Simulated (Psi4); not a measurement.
Input for Psi4:
```
memory 2 GB

molecule {
1 3
  B     0.00000000    0.00000000    0.00000000
}

set basis def2-svp
set reference uhf

energy('mp2')
print_variables()
```

Q: What does this run give for the MP2 correlation energy, total energy?

A: 
```
Quantity                      Value
----------------------  -----------
MP2 correlation energy   -0.0030 Eh
total energy            -24.0992 Eh
```

These values belong to the state on which the SCF converged, which isn't shown to be the lowest.
